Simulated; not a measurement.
Results of a calculation; reference values are marked as such.
All-electron atom: Os4+ in [Xe] 4f14 5d3.5 6d0.5 (fractional occupations, a model configuration).

Level of theory: Dirac Kohn-Sham, HCTH/407, spin-unpolarised, spherical densities, finite nucleus; open shells fill j = l - 1/2 first; Fermi nuclear charge, rms radius 5.4126 fm (a radial shooting solver on a logarithmic mesh with Libxc functionals).

Energy parts (eV):
| part | energy |
|---|---|
| total | -470338.91 |
| kinetic | 533532.16 |
| electron-nucleus | -1174606.00 |
| Hartree | 180248.32 |
| exchange-correlation | -9513.39 |

Orbitals (lengths in bohr, moments of r in powers of bohr; r(max) is where P^2 peaks; r(90%) holds 90 % of the orbital's charge):
orbital	occ.	eigenvalue (eV)	r(90%)	r(max)	<1/r>	<r^2>	small-component weight
1s1/2	2	-73767.81	0.0324	0.01103	90.36	0.0004339	8.25e-02
2s1/2	2	-12891.32	0.116	0.06362	22.09	0.006587	1.88e-02
2p1/2	2	-12351.67	0.102	0.04710	22.06	0.004684	1.89e-02
2p3/2	4	-10820.72	0.113	0.05415	18.32	0.005878	1.69e-02
3s1/2	2	-3040.151	0.284	0.1790	8.112	0.04289	6.23e-03
3p1/2	2	-2797.512	0.276	0.1674	8.031	0.03923	6.18e-03
3p3/2	4	-2463.358	0.297	0.1818	7.058	0.04574	5.62e-03
3d3/2	4	-2055.200	0.270	0.1419	6.957	0.03526	5.51e-03
3d5/2	6	-1982.661	0.276	0.1459	6.730	0.03705	5.35e-03
4s1/2	2	-681.6587	0.620	0.4052	3.420	0.2104	2.08e-03
4p1/2	2	-579.5438	0.633	0.4041	3.312	0.2159	1.99e-03
4p3/2	4	-500.8878	0.681	0.4342	2.974	0.2501	1.77e-03
4d3/2	4	-332.7981	0.721	0.4290	2.765	0.2686	1.58e-03
4d5/2	6	-318.1882	0.737	0.4384	2.685	0.2812	1.52e-03
5s1/2	2	-140.9868	1.42	0.9116	1.363	1.114	4.98e-04
5p1/2	2	-108.9506	1.56	0.9686	1.243	1.311	4.24e-04
4f5/2	6	-104.8032	0.893	0.4020	2.270	0.3688	1.13e-03
4f7/2	8	-101.9578	0.906	0.4068	2.238	0.3797	1.11e-03
5p3/2	4	-96.0967	1.69	1.047	1.128	1.535	3.67e-04
5d3/2	3.5	-52.1694	2.21	1.262	0.8701	2.522	2.26e-04
5d5/2	0	-50.6787	2.27	1.293	0.8468	2.647	2.16e-04
6d3/2	0.5	-21.7769	5.21	3.393	0.3540	14.92	5.25e-05
6d5/2	0	-21.4884	5.28	3.452	0.3492	15.34	5.17e-05

The highest occupied level is 6d3/2 at -21.777 eV. The configuration is held as typed, so some empty levels lie below it. The density falls to 0.001 e/bohr^3 at r = 3.85 bohr.

Cost: the run behind this took 0.21 s on one thread (processor not recorded).
